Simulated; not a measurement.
An input meant for Au(NCMe)F (C2H3AuFN) (charge 0, singlet).

```yaml
crystal:
  periodic: [false, false, false]
  atoms:
    - {symbol: Au, position_ang: [-0.009511, 0.008658, -2.797106]}
    - {symbol: N, position_ang: [-0.006783, 0.000337, -0.861543]}
    - {symbol: C, position_ang: [-0.001069, -0.002412, 0.292038]}
    - {symbol: C, position_ang: [0.005627, -0.005543, 1.738353]}
    - {symbol: H, position_ang: [0.268399, 0.993878, 2.115011]}
    - {symbol: H, position_ang: [0.743118, -0.732396, 2.109221]}
    - {symbol: H, position_ang: [-0.989276, -0.280407, 2.118296]}
    - {symbol: F, position_ang: [-0.010505, 0.017886, -4.714269]}
basis:
  gaussian: {orbitals: def2-TZVP}
hamiltonian: {xc: {name: TPSS}}
scf: {omitted_lower_state_checks: [starts]}
output: {forces: true}
```

```sh
$ dft run in.yaml --threads 4 --pin off --events-out ev --progress --plain --max-ram 3916MiB
```

Shortened log:

```
Error: YAML parse error: error: line 14 column 19: hamiltonian.xc: no functional is named "TPSS"; the names, which are not case-sensitive, are SVWN5, SPW92, PBE, PBE0, PBEsol, revPBE, revPBE0, RPBE, rPW86-PBE, HSE06, wPBEh, LC-wPBE, HISS, HF, BLYP, B3LYP, B3LYP5, BHLYP, CAM-B3LYP, r2SCAN, r2SCANh, r2SCAN0, r2SCAN50, B97, wB97, wB97X, wB97X-V, B97M-V, wB97M-V, B2PLYP, B2GP-PLYP, PBE0-DH, PBE-QIDH
12 | basis:
13 |   gaussian: {orbitals: def2-TZVP}
14 | hamiltonian: {xc: {name: TPSS}}
15 | scf: {omitted_lower_state_checks: [starts]}
16 | output: {forces: true}
```

In this input the method's name isn't one that the program takes here. The program refused the input.

The run behind this (8 atoms in its input) lasted 0.05 s of wall time on 4 threads of Arm Neoverse V2. The host was shared, and the program was a development build.
